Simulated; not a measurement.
Pa4+, 87 electrons, occupied as [Rn] 5f1.

Calculated with a radial shooting solver on a logarithmic mesh with Libxc functionals: scalar-relativistic Kohn-Sham, r2SCAN, spin-polarised, spherical densities, finite nucleus; open shells are filled with parallel spins first (spin-orbit coupling, left out, can overturn this in heavy ions); meta-GGA in the generalised Kohn-Sham scheme; Fermi nuclear charge, rms radius 5.6995 fm.

Energy parts (eV):
| part | energy |
|---|---|
| total | -739915.21 |
| kinetic | 865317.79 |
| electron-nucleus | -1865361.46 |
| Hartree | 272694.89 |
| exchange-correlation | -12566.42 |

Orbitals (lengths in bohr, moments of r in powers of bohr; r(90%) holds 90 % of the orbital's charge):
orbital  occ.  eigenvalue (eV)      <r^2>   <1/r>  r(90%)
1s up       1        -113055.3  0.0002702   120.2  0.0257
1s down     1        -113055.3  0.0002702   120.2  0.0257
2s up       1        -21118.04   0.004040   28.35  0.0910
2s down     1        -21118.04   0.004040   28.35  0.0910
2p up       3        -17623.46   0.003592   23.82  0.0885
2p down     3        -17623.46   0.003592   23.82  0.0885
3s up       1        -5354.843    0.02584   10.47   0.221
3s down     1        -5354.713    0.02584   10.47   0.221
3p up       3        -4378.287    0.02761   9.190   0.231
3p down     3        -4378.153    0.02761   9.190   0.231
3d up       5        -3512.308    0.02300   8.528   0.217
3d down     5        -3512.209    0.02300   8.528   0.217
4s up       1        -1391.349     0.1197   4.558   0.466
4s down     1        -1391.283     0.1197   4.558   0.466
4p up       3        -1070.969     0.1392   4.027   0.506
4p down     3        -1070.923     0.1392   4.027   0.506
4d up       5        -741.1767     0.1525   3.635   0.538
4d down     5        -741.1226     0.1525   3.635   0.538
4f up       7        -390.4472     0.1539   3.286   0.562
4f down     7        -390.3360     0.1539   3.286   0.562
5s up       1        -337.0388     0.5221   2.035   0.965
5s down     1        -336.6501     0.5214   2.037   0.964
5p up       3        -238.8864     0.6614   1.763    1.09
5p down     3        -238.3216     0.6601   1.765    1.09
5d up       5        -132.7749     0.9266   1.462    1.32
5d down     5        -132.0144     0.9248   1.464    1.31
5f up       1         -37.7595      2.258  0.9460    2.16
5f down     0         -36.8803      2.269  0.9451    2.17
6s up       1         -82.6273      2.455  0.8867    2.10
6s down     1         -81.8809      2.471  0.8834    2.11
6p up       3         -57.4968      3.459  0.7325    2.50
6p down     3         -56.9241      3.484  0.7291    2.51

The highest occupied level is 5f up at -37.760 eV. The spin density at the nucleus is -1.31 e/bohr^3 (1s 0.02, 2s -0.10, 3s -3.00, 4s 3.75, 5s -14.12, 6s 12.14). The electron density at the nucleus is 6.295e+06 e/bohr^3 (large components only). Spin moment in Bohr magnetons: 1. The density falls to 0.001 e/bohr^3 at r = 3.45 bohr. Summed over all electrons, <r^2> = 47.51 bohr^2, which gives a Langevin (diamagnetic) susceptibility term of -37.6 x 10^-6 cm^3/mol. For comparison, the ionisation energy in NIST's Atomic Spectra Database is 44.3 eV (theoretical). In exact Kohn-Sham theory the highest level is minus the ionisation energy, but local and semilocal functionals leave it too shallow, through self-interaction and a potential that decays too fast; potentials with the right tail come closer.

Time and hardware: the calculation behind this took 0.24 s (wall time) on one thread (processor not recorded).
